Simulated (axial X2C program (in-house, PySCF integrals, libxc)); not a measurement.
## DsC⁺: from Re and ωe to a spectrum

A bond curve at the PBE0 level, two-component, was computed with an in-house all-electron X2C program for linear molecules (integrals from PySCF) (basis Ds dyall-cv3z [14s16p12d9f4g], C dyall-v3z [7s6p2d1f] (cores contracted in-house)) for the state Ω = 5/2 (⟨Sz⟩ = 0.50, ⟨Lz⟩ = 2.00 at PBE0). Its fit gives Re = 1.7426 Å, ωe = 1079.5 cm⁻¹, ωexe = 4.38 cm⁻¹ and αe = 2.715e-03 cm⁻¹; the masses are 281.0000 and 12.0000 u. Two-component means X2C with spin–orbit coupling and atomic mean-field Coulomb and Gaunt terms.

(1) Find the reduced mass, Be and the force constant.

(2) Estimate the centrifugal constant by the Kratzer relation.

(3) A Morse curve ties αe to the other constants (Pekeris). How well does that hold?

(4) Where do the fundamental and the first overtone lie?

(5) Estimate De from a Morse curve and compare with the computed well depth of 6.102 eV to Ds+ + C.

Occupations by symmetry block were frozen at the best pattern of an incomplete PBE0 search. Dissociation energies refer to the lowest single-determinant-based atoms at the same level and basis. Density functionals use the spin component along the axis (collinear). A 2c atom that is not at its ground J level misses part of its spin–orbit lowering, and De is too large by that part (0.04 eV or less for light atoms). This holds for PBE0. Without a current term, density functionals place determinants with orbital angular momentum somewhat too high.

## Answers

(1) From the PBE0 values: μ = 11.5085 u. Be = 16.8576/(μ Re²) = 0.4824 cm⁻¹. k = 5.8918×10⁻⁷ μ ωe² = 7.9 mdyn/Å.

(2) D = 4Be³/ωe² = 3.85e-07 cm⁻¹.

(3) αe(Morse) = 6Be²/ωe × (√(ωexe/Be) − 1) = 2.604e-03 cm⁻¹; the PBE0 curve gives 2.715e-03 cm⁻¹, a ratio of 0.96.

(4) ν(1←0) = ωe − 2ωexe = 1070.7 cm⁻¹; ν(2←0) = 2ωe − 6ωexe = 2132.7 cm⁻¹.

(5) De(Morse) = ωe²/(4ωexe) = 8.247 eV against 6.102 eV computed, a ratio of 1.35. The extrapolation overshoots: the well softens faster than a Morse curve, or the lowest atomic limit lies below the one to which the curve heads.

The calculation behind this (2 atoms in its input) took 21 s of wall time on one thread of Arm Neoverse V2. The host was shared with other jobs, which can slow a run.
